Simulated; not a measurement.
Values are calculated unless marked as measured or tabulated.
Excited configurations of Fm: one electron is placed in a higher orbital outside [Rn] 5f12 7s1. The ground configuration is [Rn] 5f12 7s2. Code: a radial shooting solver on a logarithmic mesh with Libxc functionals. Model: scalar-relativistic Kohn-Sham, PBEsol, spin-unpolarised, spherical densities, finite nucleus; Fermi nuclear charge, rms radius 5.89 fm (estimated from 0.836 A^(1/3) + 0.57 fm). Excitation = E - E(ground); binding = E(ion) - E, where the ion is the core of charge +1; n* = 1/sqrt(2 binding) in atomic units, and the quantum defect is n - n*.

6d: excitation (eV) 3.528; binding (eV) 3.210; n* 2.059; quantum defect 3.941; eigenvalue (eV) -0.709
6f: excitation (eV) 5.828; binding (eV) 0.911; n* 3.866; quantum defect 2.134; eigenvalue (eV) -0.426
7p: excitation (eV) 3.408; binding (eV) 3.330; n* 2.021; quantum defect 4.979; eigenvalue (eV) -1.656
7d: excitation (eV) 5.332; binding (eV) 1.406; n* 3.110; quantum defect 3.890; eigenvalue (eV) -0.704
7f: excitation (eV) 6.107; binding (eV) 0.631; n* 4.642; quantum defect 2.358; eigenvalue (eV) -0.361

The Delta-SCF ionisation energy is 6.738 eV (NIST Atomic Spectra Database: 6.5 eV, semi-empirical). Self-interaction in the functional shifts the binding energies and quantum defects, so they are the method's values and not measured ones. Spin polarisation and multiplet splitting are left out, so open shells lie too high by an amount that depends on their filling. Spin-orbit splitting is averaged out at the scalar-relativistic level.

Beside tabulated values, note that spin-unpolarised runs miss the spin-polarisation part of the exchange energy of open shells, and scalar-relativistic runs lack spin-orbit coupling.

Cost: 7 timed runs behind this took 0.2 to 0.26 s of wall time each (median 0.22 s), on one thread (processor not recorded).
